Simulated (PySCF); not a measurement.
[Tl(CN)2]+ relaxed at several levels

Computed with PySCF 2.14.0, def2-SVP on the ligands, density fitting, scalar-relativistic core potentials, no spin-orbit coupling, vacuum. Each row is relaxed at its own level from the same template. Distances are means of the shortest metal–ligand contacts, charges and spins Mulliken's; removal energies are rigid, with the ligand's formal charge and no counterpoise, so too large; for an anion taken off a cation in vacuum most of it is the attraction of opposite charges, and multiply charged cations can part far more cheaply with an electron moved from ligand to metal.

| level | basis on the metal | point group | M–CN (Å) | charge on M (e) | HOMO–LUMO gap (eV) | removal of one CN (eV) | strongest infrared band, degenerate modes summed (cm⁻¹) | unstable modes (below −25 cm⁻¹) |
| --- | --- | --- | --- | --- | --- | --- | --- | --- |
| PBE | def2-SVP with ECP60 | D∞h | 2.051 | 0.70 | 4.55 | 17.08 | 2220 | 0 |

**Question.** What does the calculation give for BP86, def2-SVP with ECP60?

**Answer.** point group: D∞h, M–CN (Å): 2.053, charge on M (e): 0.73, HOMO–LUMO gap (eV): 4.56, removal of one CN (eV): 17.01, strongest infrared band, degenerate modes summed (cm⁻¹): 2211, unstable modes (below −25 cm⁻¹): 0.
```xyz
5

Tl    0.0000    0.0000    0.6819
C     2.0531    0.0000    0.6830
N     3.2298    0.0000    0.6862
C    -2.0531    0.0000    0.6830
N    -3.2298    0.0000    0.6862
```

One start shape was tried for each, so a minimum needn't be the lowest isomer.

Timing: 8 timed runs behind this (inputs of 5 atoms) took 0.7 to 32 s of wall time each (median 9.2 s), on 2 threads of Arm Neoverse V1 or Arm Neoverse V2. The hosts were shared, so the times are rough.
